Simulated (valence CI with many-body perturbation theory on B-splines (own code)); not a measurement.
Results of a calculation; reference values are marked as such.
## Fm37+: magnetic and hyperfine properties of the levels

Level of theory: configuration interaction combined with many-body perturbation theory (CI+MBPT): three valence electrons over a frozen Dirac-Fock core [Kr] 4d10 4f14, radial functions for each j: 11 s, 11 p, 9 d, 7 f, 5 g, 2 h, 1 i, with the one-electron correlation potential Σ1, the two-electron term Σ2, the three-electron term Σ3, Breit, model QED; selected CI, second order for the rest (own B-spline code, finite nucleus).

No measured spectrum was set against this ion. As an estimate, large intervals hold to a few tenths of a per cent, small ones and those within an open d or f shell to about a per cent. The list stops below the first excitations out of the core.

A/g_I is the dipole constant over the nuclear g factor μ/I (μ in nuclear magnetons, uniformly magnetised nucleus), B/Q the quadrupole constant per barn. Both hold the static response of the core; the bare values leave it out. Large factors of s and p1/2 electrons are usually good to 5 to 10 %; those of open d and f shells near neutrality can be off by tens of per cent, and small factors of p3/2, d and f electrons come from cancelling terms and can be off by a factor of two or in sign, in half-filled shells by more. B is blank for J = 1/2, where it vanishes, and for nearly pure S terms. Energies count from the lowest level.

Levels are named by their leading jj configuration (3d3/2^4 stands for four electrons in 3d with j = 3/2), which in mixed levels can hold well under half, so a name can repeat and another be missing. Letters in brackets count levels of one name in rising energy.

```
                     Level  E (cm⁻¹)      g  A/g_I (MHz)  A/g_I bare  B/Q (MHz/b)  B/Q bare
        (5s^2 5p1/2) J=1/2         0  0.661       892000      859000                       
        (5s 5p1/2^2) J=1/2    683660  2.106      2450000     2360000                       
        (5s^2 5p3/2) J=3/2   1019100  1.331        47600       43800       111000    106000
(5s 5p1/2 5p3/2) J=3/2 [a]   1622900  1.640       504000      483000        91400     87000
    (5s 5p1/2 5p3/2) J=5/2   1673400  1.346       698000      670000        86700     82600
(5s 5p1/2 5p3/2) J=3/2 [b]   1737200  1.009        31400       28600        63900     61000
    (5s 5p1/2 5p3/2) J=1/2   1743100  1.277     -1010000     -974000
```

The run behind this needed 64 s (wall time) on one thread of Intel Xeon 6975P-C (Granite Rapids). The host was shared, so the time is rough.
